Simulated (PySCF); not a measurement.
Match the calculated data to a structure.

All candidates are C6H14Si3.

| technique | computed result |
| --- | --- |
| 13C NMR | chemical shifts (computed TMS as zero) by class: 142.6 (1 C), 139.5 (1 C), 115.3 (1 C), 82.7 (1 C), 6.1 (1 C), -17.4 (1 C) ppm [GIAO PBE0/pcSseg-1] |
| 1H NMR | chemical shifts (computed TMS as zero) by class: 6.57 (1 H), 6.46 (1 H), 6.07 (1 H), 4.99 (1 H), 4.71 (1 H), 4.44 (1 H), 4.41 (1 H), 4.02 (3 H), 2.08 (3 H), -0.38 (1 H) ppm [GIAO PBE0/pcSseg-1] |
| Dipole | 1.91 D [PBE0/pcSseg-1] |
| Rotational structure | rotational constants A, B, C: 1.193, 0.535, 0.407 GHz [GFN2-xTB] |
| NMR, other nuclei | isotropic shieldings of nuclei other than C and H, by class: 398 (1 Si), 415 (1 Si), 423 (1 Si) ppm [GIAO PBE0/pcSseg-1] |

The electronic properties come from PySCF, for the isolated species, density fitting. Levels stand in brackets. Geometry: GFN2-xTB, one conformer, isolated molecule. NMR values are class means; diastereotopic atoms form classes of their own.

Question: Which candidate is it?
A. `C=C(C)[Si@H]1[SiH2]C=CC[SiH2]1`
B. `C#C[C@H]1[SiH2][C@H]([SiH2]CC)[SiH2]1`
C. `CC1=C[Si@@H](C[SiH3])C=C[SiH2]1`
D. `[SiH3]C1([SiH3])[SiH2]C=C1C1CC1`
E. `C=C[SiH2][C@@H]([SiH3])[SiH2]C#CC`

Answer: E. It is `C=C[SiH2][C@@H]([SiH3])[SiH2]C#CC`. Numbering: `[CH2:1]=[CH:2][SiH2:3][C@@H:4]([SiH3:5])[SiH2:6][C:7]#[C:8][CH3:9]`. Its formula, C6H14Si3, gives 3 degrees of unsaturation: 0 rings and 3 π bonds in the structure found. 6 carbons fall into 6 classes; from least to most shielded: terminal =CH2 carbon [C1] (142.6 ppm), alkene CH carbon [C2] (139.5 ppm), alkyne carbon [C8] (115.3 ppm), alkyne carbon [C7] (82.7 ppm), propargylic carbon [C9] (6.1 ppm), sp3 carbon bound to silicon [C4] (-17.4 ppm). Hydrogen classes from least to most shielded: 1 H on a terminal =CH2 carbon, C1 (6.57 ppm), 1 H on an alkene CH carbon, C2 (6.46 ppm), 1 H on a terminal =CH2 carbon, C1 (6.07 ppm), 1 H on an SiH2 silicon, Si3 (4.99 ppm), 1 H on an SiH2 silicon, Si6 (4.71 ppm), 1 H on an SiH2 silicon, Si6 (4.44 ppm), 1 H on an SiH2 silicon, Si3 (4.41 ppm), 3 H on an SiH3 silicon, Si5 (4.02 ppm), 3 H on a propargylic carbon, C9 (2.08 ppm), 1 H on an sp3 carbon bound to silicon, C4 (-0.38 ppm). The other shieldings belong to: 398 ppm, SiH2 silicon [Si3]; 415 ppm, SiH2 silicon [Si6]; 423 ppm, SiH3 silicon [Si5]. The optimised geometry has point group C1 and is an asymmetric top.

The others, at the same levels:
- `CC1=C[Si@@H](C[SiH3])C=C[SiH2]1` fails: its computed 13C shifts are 162.7 (1 C), 158.6 (1 C), 150.1 (1 C), 145.7 (1 C), 33.1 (1 C), -7.2 (1 C) ppm, 1H shifts are 7.46 (1 H), 7.25 (1 H), 7.07 (1 H), 4.83 (1 H), 4.52 (1 H), 4.51 (1 H), 4.06 (3 H), 2.17 (3 H), -0.03 (1 H), -0.18 (1 H) ppm and rotational constant A is 1.534 GHz (against 1.193 GHz).
- `C=C(C)[Si@H]1[SiH2]C=CC[SiH2]1` fails: its computed 13C shifts are 159.4 (1 C), 149.4 (1 C), 135.3 (1 C), 122.5 (1 C), 27.9 (1 C), 17.4 (1 C) ppm, 1H shifts are 7.25 (1 H), 5.95 (1 H), 5.88 (1 H), 5.77 (1 H), 4.39 (1 H), 4.21 (1 H), 4.17 (1 H), 4.09 (1 H), 3.70 (1 H), 2.27 (1 H), 2.04 (3 H), 1.49 (1 H) ppm and rotational constant A is 1.457 GHz (against 1.193 GHz).
- `C#C[C@H]1[SiH2][C@H]([SiH2]CC)[SiH2]1` fails: its computed 13C shifts are 87.9 (1 C), 73.8 (1 C), 12.2 (1 C), 10.7 (1 C), 5.2 (1 C), -10.8 (1 C) ppm, 1H shifts are 5.05 (2 H), 4.99 (2 H), 4.28 (2 H), 2.27 (1 H), 1.59 (1 H), 1.04 (3 H), 0.71 (2 H), 0.42 (1 H) ppm and rotational constant A is 2.083 GHz (against 1.193 GHz).
- `[SiH3]C1([SiH3])[SiH2]C=C1C1CC1` fails: it has 5 carbon classes against 6; its computed 13C shifts are 187.3 (1 C), 111.4 (1 C), 16.6 (2 C), 16.6 (1 C), 15.3 (1 C) ppm, 1H shifts are 4.94 (1 H), 4.84 (2 H), 4.17 (6 H), 1.32 (1 H), 1.05 (2 H), 0.76 (2 H) ppm and smallest rotational constant is 0.709 GHz (against 0.407 GHz).

Each candidate is one conformer, not necessarily the lowest. The conformers computed, where there is a choice (atom-mapped SMILES and torsion angles):
- `[CH2:1]=[CH:2][SiH2:3][C@@H:4]([SiH3:5])[SiH2:6][C:7]#[C:8][CH3:9]`: C1–C2–Si3–C4 19°, C2–Si3–C4–Si5 65°, Si3–C4–Si6–C7 61°
- `[CH3:1][C:2]1=[CH:3][Si@@H:4]([CH2:5][SiH3:6])[CH:7]=[CH:8][SiH2:9]1`: C3–Si4–C5–Si6 -57°
- `[CH:1]#[C:2][C@H:3]1[SiH2:4][C@H:5]([SiH2:6][CH2:7][CH3:8])[SiH2:9]1`: Si4–C5–Si6–C7 74°, C5–Si6–C7–C8 -62°
- `[SiH3:1][C:2]1([SiH3:3])[SiH2:4][CH:5]=[C:6]1[CH:7]1[CH2:8][CH2:9]1`: C5–C6–C7–C8 35°

The conformers of `C=C(C)[Si@H]1[SiH2]C=CC[SiH2]1` aren't listed.

Time and hardware: 5 timed runs behind this (PBE0/pcSseg-1 NMR shielding; inputs of 23 atoms) took 77 s to 2.3 min of wall time each (median 1.9 min), on one thread of Arm Neoverse N1 or Arm Neoverse V1. The hosts were shared, so the times are rough.
